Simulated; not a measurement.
Input (CCSD(T)/STO-3G):

Input:
```yaml
crystal:
  periodic: [false, false, false]
  atoms:
    - {symbol: Cd, position_ang: [0.75928621, 0.05687892, -0.07853786]}
    - {symbol: Br, position_ang: [-0.80994822, 1.80832068, -1.40510809]}
    - {symbol: Br, position_ang: [-0.23135859, -1.88632606, 1.51281715]}
basis:
  gaussian:
    orbitals: STO-3G
total_charge: -1
magnetization: {spin_polarized: true, initial_magnetization: 1}
correlation: {method: ccsd_t, electrons: outside_noble_gas}
```

Output:

```
Functional definition: HF
integrals: 0.06 GiB planned
709 factors; integrals over basis functions are off by at most 4.8e-4 eV
mean field: 0.53 GiB planned
mean field evaluation 1: about -285743.7086 eV, gradient 6.7e0 eV
mean field evaluation 2: about -285743.7267 eV, gradient 6.7e0 eV
mean field evaluation 4: about -285744.7881 eV, gradient 1.1e0 eV
mean field evaluation 8: about -285744.8314 eV, gradient 3.3e-3 eV
mean field evaluation 16: about -285744.8314 eV, gradient 5.2e-6 eV
mean field -285744.83144563 eV, -10500.9288708236 hartree, gradient 5.2e-6 eV, S^2 0.754975; 0 other end points of the search recorded, 0 dependent functions left out
46 core orbitals not correlated
reference -285744.83144563 eV, -10500.9288708236 hartree; 14, 13 occupied and 3, 4 virtual orbitals, 709 factors
second order -0.32461378 eV of doubles, -0.00000000 eV of singles
coupled cluster: 0.06 GiB planned
cycle   1  -0.40097978 eV  change   -7.6e-2 eV  update   3.9e-2
cycle   2  -0.46624817 eV  change   -6.5e-2 eV  update   2.0e-2
cycle   3  -0.47830275 eV  change   -1.2e-2 eV  update   7.9e-3
cycle   4  -0.48190444 eV  change   -3.6e-3 eV  update   4.3e-3
cycle   5  -0.48333801 eV  change   -1.4e-3 eV  update   1.5e-3
cycle   6  -0.48362341 eV  change   -2.9e-4 eV  update   6.3e-4
cycle   7  -0.48347038 eV  change    1.5e-4 eV  update   2.5e-4
cycle   8  -0.48349549 eV  change   -2.5e-5 eV  update   8.2e-5
cycle   9  -0.48350319 eV  change   -7.7e-6 eV  update   3.0e-5
perturbative correction -0.01329921 eV, -0.0004887370 hartree
Total energy: -285745.32824803 eV, -10500.9471279750 hartree
```

The spin state was set by rule; other spins were not relaxed.
